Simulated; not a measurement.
Input:

Input:
```yaml
crystal:
  periodic: [false, false, false]
  atoms:
    - {symbol: Ga, position_ang: [-0.00000000, -0.00000000, -0.35303556]}
    - {symbol: O, position_ang: [0.00000000, 0.00000000, 1.36801278]}
basis:
  gaussian:
    orbitals: def2-TZVPD
hamiltonian:
  xc: {name: wB97X-V}
total_charge: -1
```

Question: Which total energy does the run end on?

Answer: -1999.94063 Eh (wB97X-V/def2-TZVPD). The basis has 94 functions.

This state (charge -1, singlet) is run at the relaxed geometry of the species with charge 0 and multiplicity 2.
